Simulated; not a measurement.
An input meant for `O[Si](O)(O)CCC(F)(F)C(F)(F)C(F)(F)C(F)(F)C(F)(F)C(F)(F)F` (charge 0, singlet).

```yaml
crystal:
  periodic: [true, true, true]
  atoms:
    - {symbol: O, position_ang: [-2.777306, 1.365777, 0.967468]}
    - {symbol: Si, position_ang: [-3.481473, 1.035738, -0.516396]}
    - {symbol: O, position_ang: [-5.141454, 0.908116, -0.420043]}
    - {symbol: O, position_ang: [-3.135342, 2.317744, -1.538590]}
    - {symbol: C, position_ang: [-2.957913, -0.626779, -1.243484]}
    - {symbol: C, position_ang: [-1.616657, -0.686936, -1.986999]}
    - {symbol: C, position_ang: [-0.356496, -0.252835, -1.250998]}
    - {symbol: F, position_ang: [0.696907, -0.324329, -2.121193]}
    - {symbol: F, position_ang: [-0.452090, 1.056066, -0.834772]}
    - {symbol: C, position_ang: [0.030133, -1.106301, -0.006895]}
    - {symbol: F, position_ang: [0.255544, -2.375899, -0.409932]}
    - {symbol: F, position_ang: [-1.035912, -1.124034, 0.862775]}
    - {symbol: C, position_ang: [1.236975, -0.630329, 0.883091]}
    - {symbol: F, position_ang: [0.878374, 0.526850, 1.491983]}
    - {symbol: F, position_ang: [1.393977, -1.592467, 1.828607]}
    - {symbol: C, position_ang: [2.606702, -0.408343, 0.170625]}
    - {symbol: F, position_ang: [2.557981, 0.758555, -0.511129]}
    - {symbol: F, position_ang: [2.818248, -1.430110, -0.695560]}
    - {symbol: C, position_ang: [3.873350, -0.368766, 1.101426]}
    - {symbol: F, position_ang: [4.074841, -1.598075, 1.625909]}
    - {symbol: F, position_ang: [4.915887, -0.061140, 0.290170]}
    - {symbol: C, position_ang: [3.875597, 0.666090, 2.268783]}
    - {symbol: F, position_ang: [5.107248, 0.716307, 2.797353]}
    - {symbol: F, position_ang: [3.011085, 0.298792, 3.228257]}
    - {symbol: F, position_ang: [3.544057, 1.886307, 1.819451]}
    - {symbol: H, position_ang: [-2.239115, 0.642010, 1.331738]}
    - {symbol: H, position_ang: [-5.589518, 1.707585, -0.094717]}
    - {symbol: H, position_ang: [-2.260086, 2.706839, -1.361077]}
    - {symbol: H, position_ang: [-3.757917, -0.872187, -1.973408]}
    - {symbol: H, position_ang: [-3.022967, -1.410474, -0.462070]}
    - {symbol: H, position_ang: [-1.409763, -1.707887, -2.369146]}
    - {symbol: H, position_ang: [-1.642908, -0.015905, -2.871246]}
basis:
  gaussian: {orbitals: def2-mTZVP, fitting: {mean_field: def2-universal-jkfit}}
hamiltonian: {xc: {name: wB97X}}
scf: {lower_state_search: light}
output: {forces: true}
```

```sh
$ dft run in.yaml --threads 2 --pin off --events-out ev --progress --plain --max-ram 32768MiB --backend cuda --devices 0, --max-vram 18GiB
```

It prints (some lines left out):

```
Error: YAML parse error: error: line 2 column 3: crystal: missing field `lattice` (a structure is typed as `lattice` and `atoms`, a molecule's as `atoms` in Å alone, or read from a run's directory, `checkpoint`)
 --> <input>:2:3
  |
1 | crystal:
2 |   periodic: [true, true, true]
  |   ^ crystal: missing field `lattice` (a structure is typed as `lattice` and `atoms`, a molecule's as `atoms` in Å alone, or read from a run's directory, `checkpoint`)
3 |   atoms:
4 |     - {symbol: O, position_ang: [-2.777306, 1.365777, 0.967468]}
  |
```

What is wrong with this run?

The species is marked periodic without a cell. The input was rejected before any iteration.

Timing: the calculation behind this (32 atoms in its input) lasted 0.05 s of wall time on one NVIDIA H100 GPU, with 2 threads of AMD EPYC 7R13. The host and GPU were shared, and the program was a development build.
